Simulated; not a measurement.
The berkelium ion Bk5+, 92 electrons, occupied as [Xe] 4f14 5d10 5f7 6s1 6p6 (not the ground configuration). Method: scalar-relativistic Kohn-Sham, r2SCAN, spin-polarised, spherical densities, finite nucleus; open shells are filled with parallel spins first (spin-orbit coupling, left out, can overturn this in heavy ions); meta-GGA in the generalised Kohn-Sham scheme; Fermi nuclear charge, rms radius 5.82 fm (estimated from 0.836 A^(1/3) + 0.57 fm); computed with a radial shooting solver on a logarithmic mesh with Libxc functionals.

Normalised radial functions P(r) = r R(r), r in bohr:

```
   r/bohr * 5d down, o 5f down (the largest magnitude, 1.28, reaches the edge; | marks zero, & curves that meet)
 0.000596                             &
0.0008012                             &
 0.001069                             &
 0.001425                             &
 0.001916                             &
 0.002556                             &
 0.003409                             &
 0.004583                             &
 0.006113                             &
 0.008153                             &
  0.01096                             &
  0.01462                             o*
   0.0195                             o*
  0.02622                             o  *
  0.03497                             o    *
  0.04664                             |o     *
   0.0627                             | o       *
  0.08363                             |  o       *
   0.1115                             |     o *
     0.15                            *|        o
      0.2                 *           |          o
   0.2689             *               |         o
   0.3587                        *    |  o
   0.4784                     o       |             *
   0.6432           o                 |                          *
   0.8578       o                     |                        *
    1.144          o                  |              *
    1.538                o            |    *
    2.052                      o      |*
    2.736                          o  *
    3.679                            o*
    4.907                             &
```

5d down: eigenvalue -182.69 eV, 2 radial nodes at r = 0.145, 0.391 bohr, <r> = 0.781 bohr, 90 % of the charge inside 1.13 bohr. 5f down (empty): eigenvalue -59.001 eV, 1 radial node at r = 0.391 bohr, <r> = 1.10 bohr, 90 % of the charge inside 1.71 bohr.

Timing: the calculation behind this took 0.29 s of wall time on one thread (processor not recorded).
